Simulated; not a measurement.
All-electron atom: Lr93+ in [Ne].

Method: scalar-relativistic Kohn-Sham, PBEsol, spin-polarised, spherical densities, finite nucleus; Fermi nuclear charge, rms radius 5.95 fm (estimated from 0.836 A^(1/3) + 0.57 fm); computed with a radial shooting solver on a logarithmic mesh with Libxc functionals.

Energy parts (eV):
| part | energy |
|---|---|
| total | -643567.93 |
| kinetic | 867564.41 |
| electron-nucleus | -1539275.93 |
| Hartree | 33852.90 |
| exchange-correlation | -5709.32 |

Orbitals (lengths in bohr, moments of r in powers of bohr; r(90%) holds 90 % of the orbital's charge):
orbital  occ.  eigenvalue (eV)  r(90%)
1s          2        -164234.8  0.0215
2s          2        -40046.05  0.0743
2p          6        -33813.69  0.0745

The highest occupied level is 2p at -33814 eV. The density falls to 0.001 e/bohr^3 at r = 0.23 bohr. Summed over all electrons, <r^2> = 0.02099 bohr^2, which gives a Langevin (diamagnetic) susceptibility term of -0.0166 x 10^-6 cm^3/mol. For comparison, the ionisation energy in NIST's Atomic Spectra Database is 32400 eV (theoretical). In exact Kohn-Sham theory the highest level is minus the ionisation energy, but local and semilocal functionals leave it too shallow, through self-interaction and a potential that decays too fast; potentials with the right tail come closer. The electron density at the nucleus is 1.707e+07 e/bohr^3 (large components only).

Beside tabulated values, note that scalar-relativistic runs lack spin-orbit coupling.

The run behind this took 0.08 s (wall time) on one thread (processor not recorded).
